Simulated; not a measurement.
Values are calculated unless marked as measured or tabulated.
The neptunium ion Np59+, configuration [Ar] 3d10 4s2 4p4.

Code: a radial shooting solver on a logarithmic mesh with Libxc functionals. Model: scalar-relativistic Kohn-Sham, SCAN, spin-polarised, spherical densities, finite nucleus; open shells are filled with parallel spins first (spin-orbit coupling, left out, can overturn this in heavy ions); meta-GGA in the generalised Kohn-Sham scheme; Fermi nuclear charge, rms radius 5.7436 fm.

Energy parts (eV):
| part | energy |
|---|---|
| total | -704817.80 |
| kinetic | 844657.80 |
| electron-nucleus | -1659673.99 |
| Hartree | 119543.86 |
| exchange-correlation | -9345.47 |

Orbitals (lengths in bohr, moments of r in powers of bohr; <r^-3> diverges for s and p1/2):
orbital,occ.,eigenvalue (eV),<r^4>,<r>,<r^-3>
1s up,1,-122633.1,1.851e-07,0.01344,-
1s down,1,-122630.0,1.851e-07,0.01344,-
2s up,1,-25858.62,0.00002501,0.05630,-
2s down,1,-25856.64,0.00002500,0.05630,-
2p up,3,-22007.35,0.00002294,0.05259,49920
2p down,3,-22004.37,0.00002294,0.05259,49920
3s up,1,-8988.099,0.0008238,0.1432,-
3s down,1,-8985.754,0.0008229,0.1432,-
3p up,3,-7905.136,0.0009639,0.1468,12690
3p down,3,-7902.242,0.0009619,0.1468,12680
3d up,5,-7014.309,0.0007189,0.1330,1401
3d down,5,-7010.839,0.0007174,0.1330,1401
4s up,1,-4342.613,0.01154,0.2849,-
4s down,1,-4325.954,0.01155,0.2849,-
4p up,3,-3937.757,0.01404,0.2974,4421
4p down,1,-3921.400,0.01406,0.2975,4421

The highest occupied level is 4p down at -3921.4 eV. The spin density at the nucleus is 59.9 e/bohr^3 (1s -64.0, 2s 42.6, 3s 131.5, 4s -50.1). For comparison, the ionisation energy in NIST's Atomic Spectra Database is 3872 eV (theoretical). In exact Kohn-Sham theory the highest level is minus the ionisation energy; the functional's error, spin-orbit coupling or QED terms that a run lacks, the filling of open shells and the uncertainty of a tabulated value can all part the two. Summed over all electrons, <r^2> = 1.014 bohr^2, which gives a Langevin (diamagnetic) susceptibility term of -0.803 x 10^-6 cm^3/mol. The electron density at the nucleus is 7.472e+06 e/bohr^3 (large components only). The density falls to 0.001 e/bohr^3 at r = 0.77 bohr. Spin moment in Bohr magnetons: 2.

The calculation behind this needed 0.18 s (wall time) on one thread (processor not recorded).
